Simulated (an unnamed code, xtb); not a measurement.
One start, two levels: Cl4HSi2 (intended: SMILES Cl[SiH][Si](Cl)(Cl)Cl), flat 2D drawing taken as the geometry.

```xyz
7

Cl    -1.5217    -1.3783     1.9914
Si     0.1381    -0.9224     0.8144
Si     0.0280     0.6117    -0.5937
Cl    -0.0820     2.1456    -2.0017
Cl     2.0080     0.2524    -1.1398
Cl    -1.9521     0.9709    -0.0475
H      1.3817    -1.6799     0.9768
```
Charge 0, spin multiplicity 2.

With GFN2-xTB in xtb the first stationary point (minimum) lies 45.2 kcal/mol below the start; the intended bonds are there; point group C1.

### Question
What does PBE0/def2-TZVP, unrestricted (unnamed code) give from the same start?

### Answer
The same connectivity: the first stationary point (saddle of order 2, 131i, 44i cm⁻¹; Cs, probably held by the symmetry of the start) lies 10.6 kcal/mol below the start; after following the imaginary mode down by a further 47.2 kcal/mol, the intended bonds are there; point group C1.
Distances (Å): Cl1–Si2 2.051, Si2–Si3 2.332, Si2–H7 1.489, Si3–Cl4 2.042, Si3–Cl5 2.043, Si3–Cl6 2.038; angles (°): Cl1–Si2–Si3 110.5, Cl1–Si2–H7 108.7, Si3–Si2–H7 112.0, Si2–Si3–Cl4 113.6, Si2–Si3–Cl5 107.2, Si2–Si3–Cl6 109.9, Cl4–Si3–Cl5 108.6, Cl4–Si3–Cl6 108.2, Cl5–Si3–Cl6 109.2. GFN2-xTB: The run left the plane of its flat start without a push: numerical noise or an electronic solution of lower symmetry broke it.
GFN2-xTB: This xTB method has no spin polarisation; the multiplicity only sets the occupations.
PBE0: <S²> = 0.75. Bonds are judged by distance (1.2 times the sum of covalent radii, 1.32 for bridging hydrogen, 1.5 where pieces are held stiffly; atoms across a flat four-ring of two O, N, S or halogen bridges, and doubly bridged s-block atoms, are not joined).
